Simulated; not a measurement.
Results of a calculation; reference values are marked as such.
Polarisability of the mendelevium ion Md+, [Rn] 5f13 7s1, at imaginary frequency. Level of theory: scalar-relativistic Kohn-Sham, LDA (Slater exchange, Perdew-Wang correlation), spin-polarised, spherical densities, finite nucleus; open shells are filled with parallel spins first (spin-orbit coupling, left out, can overturn this in heavy ions); Fermi nuclear charge, rms radius 5.89 fm (estimated from 0.836 A^(1/3) + 0.57 fm) (a radial shooting solver on a logarithmic mesh with Libxc functionals). Response by self-consistent Sternheimer equations with the Hartree and adiabatic LDA kernel, the relativistic mass of each level held fixed and spin-orbit coupling left out.

| w (hartree) | alpha1(iw) (bohr^3) |
|---|---|
| 0.00266 | 43.34 |
| 0.0143 | 43.13 |
| 0.0360 | 41.98 |
| 0.0697 | 38.73 |
| 0.118 | 32.69 |
| 0.186 | 25.00 |
| 0.280 | 17.89 |
| 0.413 | 12.57 |
| 0.605 | 8.936 |
| 0.892 | 6.355 |
| 1.35 | 4.330 |
| 2.12 | 2.673 |
| 3.59 | 1.396 |
| 6.94 | 0.5451 |
| 17.5 | 0.1221 |

Static values: alpha1 = 43.35 bohr^3 (6.423 angstrom^3; uncoupled 69.91). C6 = 363.4, triple-dipole C9 = 10290 atomic units. One-pole (London) frequency 4 C6 / (3 alpha1^2) = 0.258 hartree, against 0.378 for minus the highest occupied eigenvalue.

Cost: the run behind this needed 4.4 s of wall time on one thread (processor not recorded).
